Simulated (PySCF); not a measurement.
# Substituent chemical shifts

Parent skeleton `[CH2:1]=[CH:2][N:3]([SiH3:4])[SiH2:5][F:6]`; one hydrogen on atom 1 is replaced by X. Hydrogens on one atom are averaged.

PySCF 2.14.0 with density-fitted response routines calculation with structure optimised with GFN2-xTB and PBE0/pcSseg-1 with gauge-including orbitals; no solvent model, single conformer, rapidly exchanging positions averaged, relativity neglected.

Shifts are taken against calculated references (same method and geometry level): ¹³C and ²⁹Si and ¹H vs TMS; ¹⁵N against NH3; CFCl3 for ¹⁹F.

Parent (X = H): C1 95.9, C2 139.5, N3 66.7, Si4 -67.0, Si5 -17.1, F6 -198.2, H(C1) 4.57, H(C2) 6.22, H(Si4) 4.69 ppm. Effects are Δδ = δ(X) − δ(H), positive for deshielding.

Known members:
```csv
X,C1,C2,N3,Si4,Si5,F6,H(C1),H(C2),H(Si4)
CH3,+14.4,-6.1,-7.4,+1.8,+0.0,-0.2,+0.47,-0.24,-0.01
CN,-19.6,+14.5,+18.5,+2.9,-2.5,-3.6,-0.07,+0.42,+0.48
CH2NH2,+5.8,+0.9,-2.0,-43.4,+0.5,-3.9,-0.10,+0.29,+0.09
propynyl,-5.2,+15.2,+4.3,+28.3,+7.1,-15.9,-0.17,+0.31,+0.15
CH=NH,+21.1,+5.4,+4.9,+11.5,+1.8,-4.8,+0.54,+0.33,+0.18
```

Four more derivatives gave (Δδ, ppm):
| compound | C1 | C2 | N3 | Si4 | Si5 | F6 | H(C1) | H(C2) | H(Si4) |
| --- | --- | --- | --- | --- | --- | --- | --- | --- | --- |
| 1 | +35.4 | -7.7 | -17.3 | +19.3 | +2.9 | -6.2 | -0.11 | -0.32 | +0.29 |
| 2 | +7.0 | +10.4 | +17.0 | +18.6 | +4.8 | +11.7 | +0.43 | +0.17 | +0.14 |
| 3 | +20.7 | +2.4 | -0.6 | -2.2 | -0.7 | -5.0 | +1.15 | +0.62 | -0.14 |
| 4 | +27.6 | +3.1 | +1.9 | +12.1 | -2.8 | +18.3 | +1.47 | -0.21 | +0.04 |

Their substituents are CF3, cPr, isopropenyl, vinyl. Which is which?

## Answers

1: X = cPr (F[SiH2]N([SiH3])/C=C\C1CC1); 2: X = CF3 (F[SiH2]N([SiH3])/C=C\C(F)(F)F); 3: X = vinyl (C=C/C=C/N([SiH3])[SiH2]F); 4: X = isopropenyl (C=C(C)/C=C\N([SiH3])[SiH2]F).

Unscaled 19F shifts against computed CFCl3 carry errors that often reach 10 to 50 ppm. Experimental scales use liquid or dissolved standards, which lie at an offset from isolated NH3 (liquid NH3: subtract about 20 ppm).

Run times: 10 timed runs behind this (PBE0/pcSseg-1 NMR shielding; inputs of 14 to 21 atoms) took 21 s to 2.5 min of wall time each (median 40 s), on one thread of AMD EPYC or Intel Xeon Platinum 8375C. The hosts were shared with other jobs, which can slow a run.
